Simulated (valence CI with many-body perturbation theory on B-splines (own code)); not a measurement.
Which ion has this spectrum?

A relativistic CI+MBPT calculation for an atom or ion with 82 electrons gives these levels (cm⁻¹):

| J | Parity | E | g |
| --- | --- | --- | --- |
| 4 | even | 0.0 | 0.78 |
| 2 | even | 22131 | 0.85 |
| 0 | even | 71576 |  |
| 5 | even | 79581 | 0.95 |
| 4 | even | 92803 | 0.95 |
| 1 | even | 97050 | 0.26 |
| 6 | even | 101669 | 0.97 |
| 3 | even | 104719 | 0.95 |
| 2 | even | 105578 | 0.78 |
| 7 | even | 105863 | 0.98 |
| 3 | even | 108209 | 1.07 |
| 8 | even | 108799 | 1.00 |
| 2 | even | 115475 | 1.31 |
| 5 | even | 124669 | 1.05 |

The energies are calculated, and their last digits are not significant.

(1) Which is it?
A. Ts35+
B. Mc33+
C. Og36+
D. Fl32+

Results:

(1) A. Ts35+, ground level (5f5/2^4) J=4.

Time and hardware: the calculation behind this took 3.9 min of wall time on one thread of Intel Xeon at 2.3 GHz. The host was shared, so the time is rough.
